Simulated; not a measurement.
Born–Oppenheimer molecular dynamics of CH9NSSi2 (14 atoms, charge 0, multiplicity 1). It starts from a rough guess of a transition structure, not a stationary point.

Method: UKS PBE0-D4/STO-3G.

```
ensemble                      : NVE (velocity Verlet)
time step                     : 0.5 fs
steps asked                   : 150
starting velocities drawn for : 300 K
seed                          : 181767
```

Frames 1 fs apart, positions in Å, forces in eV/Å.

Velocities at 25.0 fs (Å/ps):

```
Si 4.80 -5.45 5.55
N -2.59 -18.31 -5.74
C 0.36 5.07 -3.05
S -2.16 5.78 -6.80
H 34.79 15.09 42.96
H -10.27 3.57 7.90
Si -1.74 4.18 4.50
H -4.81 -17.21 41.89
H 5.88 13.12 -20.68
H -11.45 1.16 -11.96
H -5.24 -5.77 -2.73
H 22.46 12.00 -12.74
H -27.59 10.25 3.58
H 11.57 13.27 4.46
```

```xyz
14
Properties=species:S:1:pos:R:3:forces:R:3 time_fs=25.0 energy_less_start_eV=-0.595 T=684
Si -0.684 0.554 -0.442 -1.12 2.46 -0.87
N 0.258 0.044 0.893 4.16 -1.29 -2.92
C -0.098 -0.790 1.975 -0.65 -1.83 1.86
S -0.502 2.620 0.230 1.11 -0.23 1.35
H 0.421 2.296 1.348 -2.07 0.39 -2.64
H -2.072 0.126 -0.515 -0.02 0.00 0.32
Si 0.250 0.097 -2.467 1.07 0.06 -0.69
H 1.071 -0.528 0.435 -0.92 1.49 1.01
H -1.097 -0.566 2.402 0.08 -0.41 -0.43
H 0.622 -0.536 2.776 -0.01 -0.85 0.31
H 0.030 -1.847 1.607 -0.68 0.25 1.52
H 1.648 0.558 -2.510 -0.67 -0.22 0.19
H -0.349 0.685 -3.668 -0.15 -0.04 0.70
H 0.315 -1.329 -2.757 -0.12 0.22 0.29
14
Properties=species:S:1:pos:R:3:forces:R:3 time_fs=26.0 energy_less_start_eV=-0.455 T=594
Si -0.680 0.549 -0.436 -1.35 2.53 -0.92
N 0.257 0.025 0.886 3.64 -0.70 -2.60
C -0.098 -0.785 1.973 -0.97 -2.34 1.61
S -0.504 2.625 0.223 1.54 -0.46 1.86
H 0.445 2.313 1.377 -2.47 0.48 -3.12
H -2.082 0.129 -0.505 0.25 0.04 0.33
Si 0.248 0.101 -2.463 1.41 0.50 -0.90
H 1.063 -0.539 0.481 -0.13 1.12 0.23
H -1.091 -0.555 2.379 -0.31 -0.35 -0.16
H 0.611 -0.538 2.766 0.35 -0.69 0.74
H 0.021 -1.852 1.611 -0.69 0.39 1.59
H 1.667 0.569 -2.522 -1.14 -0.33 0.22
H -0.377 0.695 -3.660 0.01 -0.16 0.89
H 0.326 -1.315 -2.751 -0.15 -0.02 0.22
14
Properties=species:S:1:pos:R:3:forces:R:3 time_fs=27.0 energy_less_start_eV=-0.462 T=599
Si -0.675 0.545 -0.431 -1.47 2.58 -0.94
N 0.258 0.006 0.877 2.50 0.07 -1.91
C -0.099 -0.783 1.972 -1.18 -2.44 1.52
S -0.506 2.631 0.217 1.60 -0.56 1.94
H 0.446 2.335 1.377 -2.49 0.45 -3.15
H -2.089 0.133 -0.493 0.46 0.07 0.32
Si 0.247 0.105 -2.459 1.54 0.81 -0.95
H 1.054 -0.539 0.529 1.19 0.37 -0.71
H -1.089 -0.547 2.355 -0.66 -0.25 0.11
H 0.604 -0.548 2.764 0.55 -0.51 1.00
H 0.006 -1.852 1.631 -0.62 0.25 1.45
H 1.675 0.577 -2.532 -1.36 -0.35 0.24
H -0.405 0.703 -3.645 0.10 -0.22 0.94
H 0.335 -1.302 -2.743 -0.16 -0.26 0.15
14
Properties=species:S:1:pos:R:3:forces:R:3 time_fs=28.0 energy_less_start_eV=-0.638 T=712
Si -0.672 0.542 -0.426 -1.46 2.64 -0.95
N 0.261 -0.013 0.868 1.33 0.66 -1.16
C -0.100 -0.783 1.972 -1.26 -2.11 1.71
S -0.507 2.636 0.212 1.30 -0.56 1.57
H 0.423 2.361 1.347 -2.15 0.30 -2.74
H -2.093 0.138 -0.477 0.57 0.06 0.31
Si 0.247 0.110 -2.455 1.44 0.92 -0.83
H 1.056 -0.535 0.571 2.44 -0.35 -1.44
H -1.092 -0.541 2.332 -0.81 -0.14 0.31
H 0.601 -0.562 2.770 0.46 -0.35 0.95
H -0.015 -1.851 1.665 -0.51 -0.11 1.14
H 1.670 0.581 -2.539 -1.30 -0.29 0.24
H -0.432 0.710 -3.620 0.13 -0.22 0.83
H 0.343 -1.290 -2.734 -0.18 -0.44 0.09
14
Properties=species:S:1:pos:R:3:forces:R:3 time_fs=29.0 energy_less_start_eV=-0.964 T=920
Si -0.669 0.539 -0.422 -1.33 2.69 -0.99
N 0.265 -0.032 0.857 1.14 0.47 -0.69
C -0.103 -0.784 1.974 -1.27 -1.53 2.11
S -0.507 2.642 0.207 0.48 -0.41 0.57
H 0.380 2.390 1.292 -1.29 0.01 -1.70
H -2.091 0.143 -0.459 0.57 0.02 0.29
Si 0.247 0.115 -2.452 1.13 0.78 -0.57
H 1.080 -0.534 0.599 2.58 -0.39 -1.61
H -1.103 -0.537 2.312 -0.67 -0.04 0.40
H 0.602 -0.580 2.785 0.12 -0.21 0.61
H -0.041 -1.851 1.709 -0.38 -0.57 0.74
H 1.653 0.583 -2.544 -0.97 -0.14 0.22
H -0.459 0.714 -3.588 0.08 -0.15 0.59
H 0.350 -1.283 -2.724 -0.20 -0.52 0.04
14
Properties=species:S:1:pos:R:3:forces:R:3 time_fs=30.0 energy_less_start_eV=-1.234 T=1090
Si -0.666 0.538 -0.418 -1.10 2.74 -1.04
N 0.270 -0.050 0.846 2.19 -0.48 -0.46
C -0.106 -0.786 1.977 -1.24 -1.01 2.49
S -0.508 2.647 0.202 -1.09 -0.06 -1.36
H 0.325 2.418 1.220 0.33 -0.47 0.28
H -2.083 0.148 -0.437 0.44 -0.04 0.26
Si 0.247 0.120 -2.449 0.64 0.38 -0.22
H 1.129 -0.537 0.612 1.34 0.26 -1.28
H -1.120 -0.534 2.296 -0.30 0.03 0.40
H 0.605 -0.599 2.806 -0.30 -0.06 0.14
H -0.070 -1.855 1.760 -0.26 -0.89 0.35
H 1.626 0.583 -2.547 -0.40 0.08 0.17
H -0.484 0.717 -3.550 -0.03 -0.03 0.25
H 0.354 -1.280 -2.713 -0.21 -0.46 0.02
14
Properties=species:S:1:pos:R:3:forces:R:3 time_fs=31.0 energy_less_start_eV=-1.179 T=1057
Si -0.664 0.537 -0.414 -0.77 2.78 -1.07
N 0.276 -0.069 0.835 3.54 -1.53 -0.21
C -0.111 -0.789 1.982 -1.22 -0.81 2.61
S -0.509 2.652 0.197 -3.28 0.43 -4.04
H 0.274 2.442 1.152 2.58 -1.08 3.02
H -2.071 0.153 -0.413 0.21 -0.11 0.22
Si 0.247 0.126 -2.445 0.00 -0.19 0.17
H 1.190 -0.537 0.612 -0.36 0.97 -0.80
H -1.139 -0.530 2.284 0.16 0.10 0.34
H 0.605 -0.619 2.829 -0.64 0.11 -0.27
H -0.102 -1.869 1.815 -0.16 -0.84 0.03
H 1.596 0.584 -2.549 0.33 0.36 0.09
H -0.509 0.719 -3.509 -0.18 0.11 -0.12
H 0.356 -1.282 -2.702 -0.23 -0.29 0.01
14
Properties=species:S:1:pos:R:3:forces:R:3 time_fs=32.0 energy_less_start_eV=-0.993 T=942
Si -0.662 0.538 -0.411 -0.38 2.78 -1.02
N 0.285 -0.089 0.823 4.33 -2.23 0.14
C -0.117 -0.793 1.990 -1.17 -1.01 2.41
S -0.511 2.657 0.190 -4.76 0.73 -5.83
H 0.247 2.456 1.112 4.12 -1.46 4.89
H -2.058 0.157 -0.388 -0.05 -0.20 0.19
Si 0.248 0.131 -2.442 -0.63 -0.78 0.50
H 1.248 -0.528 0.605 -1.64 1.30 -0.40
H -1.158 -0.525 2.274 0.55 0.17 0.27
H 0.599 -0.638 2.849 -0.80 0.30 -0.50
H -0.136 -1.890 1.870 -0.06 -0.40 -0.22
H 1.569 0.589 -2.550 1.04 0.62 0.01
H -0.536 0.723 -3.470 -0.30 0.21 -0.43
H 0.356 -1.287 -2.691 -0.24 -0.05 0.01
14
Properties=species:S:1:pos:R:3:forces:R:3 time_fs=33.0 energy_less_start_eV=-1.144 T=1038
Si -0.660 0.539 -0.408 0.03 2.72 -0.88
N 0.297 -0.110 0.811 4.27 -2.46 0.56
C -0.123 -0.798 1.999 -1.09 -1.41 1.89
S -0.514 2.663 0.182 -3.96 0.46 -4.84
H 0.258 2.456 1.117 3.38 -1.21 3.98
H -2.045 0.159 -0.360 -0.30 -0.28 0.15
Si 0.248 0.136 -2.439 -1.09 -1.20 0.67
H 1.291 -0.507 0.594 -2.20 1.22 -0.12
H -1.171 -0.518 2.268 0.76 0.25 0.21
H 0.585 -0.654 2.864 -0.75 0.49 -0.52
H -0.170 -1.915 1.923 0.05 0.21 -0.44
H 1.552 0.599 -2.550 1.45 0.78 -0.07
H -0.566 0.729 -3.435 -0.33 0.25 -0.60
H 0.354 -1.292 -2.680 -0.24 0.19 0.01
14
Properties=species:S:1:pos:R:3:forces:R:3 time_fs=34.0 energy_less_start_eV=-1.487 T=1254
Si -0.658 0.542 -0.405 0.39 2.56 -0.63
N 0.311 -0.133 0.800 3.30 -2.30 0.98
C -0.131 -0.804 2.010 -0.94 -1.75 1.11
S -0.518 2.668 0.172 -1.69 -0.19 -2.09
H 0.300 2.445 1.159 1.17 -0.56 1.32
H -2.034 0.159 -0.331 -0.44 -0.34 0.12
Si 0.248 0.141 -2.435 -1.21 -1.31 0.66
H 1.313 -0.474 0.582 -1.94 0.82 0.03
H -1.177 -0.509 2.263 0.75 0.34 0.18
H 0.564 -0.666 2.875 -0.50 0.64 -0.32
H -0.204 -1.938 1.972 0.15 0.76 -0.62
H 1.548 0.617 -2.552 1.39 0.76 -0.10
H -0.599 0.736 -3.405 -0.23 0.20 -0.62
H 0.350 -1.296 -2.669 -0.21 0.36 -0.01
14
Properties=species:S:1:pos:R:3:forces:R:3 time_fs=35.0 energy_less_start_eV=-1.617 T=1338
Si -0.656 0.545 -0.403 0.64 2.28 -0.27
N 0.328 -0.158 0.790 1.42 -1.83 1.40
C -0.139 -0.811 2.021 -0.67 -1.87 0.18
S -0.523 2.674 0.162 0.31 -0.77 0.31
H 0.354 2.428 1.214 -0.76 0.05 -0.98
H -2.028 0.155 -0.300 -0.44 -0.34 0.07
Si 0.248 0.145 -2.431 -1.01 -1.05 0.47
H 1.317 -0.434 0.570 -0.84 0.22 0.04
H -1.176 -0.497 2.260 0.53 0.44 0.16
H 0.539 -0.671 2.882 -0.13 0.75 0.02
H -0.236 -1.953 2.015 0.25 1.06 -0.77
H 1.557 0.642 -2.554 0.89 0.56 -0.10
H -0.634 0.746 -3.382 -0.01 0.06 -0.50
H 0.343 -1.296 -2.658 -0.17 0.44 -0.04
14
Properties=species:S:1:pos:R:3:forces:R:3 time_fs=36.0 energy_less_start_eV=-1.480 T=1252
Si -0.653 0.549 -0.400 0.76 1.91 0.15
N 0.346 -0.184 0.781 -1.09 -1.25 1.80
C -0.148 -0.820 2.033 -0.26 -1.66 -0.72
S -0.528 2.679 0.152 1.51 -1.14 1.74
H 0.401 2.412 1.261 -1.90 0.44 -2.31
H -2.026 0.148 -0.269 -0.29 -0.30 0.01
Si 0.247 0.148 -2.427 -0.66 -0.54 0.19
H 1.313 -0.391 0.558 0.86 -0.37 -0.05
H -1.170 -0.480 2.259 0.20 0.52 0.13
H 0.512 -0.669 2.890 0.25 0.78 0.37
H -0.266 -1.959 2.051 0.31 1.04 -0.85
H 1.575 0.673 -2.557 0.15 0.24 -0.06
H -0.670 0.757 -3.363 0.28 -0.11 -0.31
H 0.335 -1.292 -2.647 -0.12 0.41 -0.09
```

Of the whole run (75 fs, mean temperature of the second half 874 K): The conserved energy stayed within 0.58 meV per atom of its start (net change -0.3 meV per atom), so the integration is sound. The system heated up, since it started high on the potential surface and ran downhill. A run of 0.075 ps of so small a system gives no equilibrium averages. The orbitals stay closed-shell, which can raise the energy where a bond breaks towards radicals; this wasn't checked here. Limits of this set-up: minimal basis.

The run took 11 min on 1 CPU thread of a shared host.
